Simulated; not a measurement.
The argon ion Ar3+, configuration [Ne] 3s2 3p3. All-electron calculation, non-relativistic Kohn-Sham, r2SCAN, spin-unpolarised, spherical densities, point nucleus; meta-GGA in the generalised Kohn-Sham scheme. Program: a radial shooting solver on a logarithmic mesh with Libxc functionals.

Radial electron density D(r) = 4 pi r^2 rho(r):

r (bohr),D(r) (e/bohr)
0.006377,1.564
0.00719,1.930
0.008106,2.374
0.009067,2.870
0.01022,3.500
0.01153,4.246
0.01289,5.057
0.01454,6.061
0.01639,7.210
0.01848,8.504
0.02067,9.837
0.0233,11.38
0.02628,13.01
0.02963,14.68
0.03314,16.22
0.03736,17.76
0.04212,19.09
0.0475,20.11
0.05312,20.71
0.0599,20.89
0.06753,20.56
0.07554,19.83
0.08517,18.67
0.09603,17.30
0.1083,15.96
0.1211,14.97
0.1365,14.42
0.154,14.57
0.1736,15.44
0.1942,16.77
0.2189,18.48
0.2468,20.02
0.2761,20.89
0.3113,20.88
0.3509,19.69
0.3957,17.39
0.4426,14.54
0.499,11.23
0.5626,8.183
0.6344,5.872
0.7096,4.579
0.8,4.063
0.902,4.151
1.017,4.442
1.138,4.566
1.283,4.346
1.446,3.741
1.617,2.945
1.824,2.035
2.056,1.241
2.318,0.6611
2.593,0.3218
2.924,0.1276
3.297,0.04263
3.717,0.01180
4.157,0.002955
4.687,0.0005373

D(r) has 3 maxima, at r = 0.0589, 0.292, 1.13 bohr, and minima at 0.142, 0.826 bohr, inside which lie 2.18, 10.39 electrons.

The calculation behind this took 0.07 s of wall time on one thread (processor not recorded).
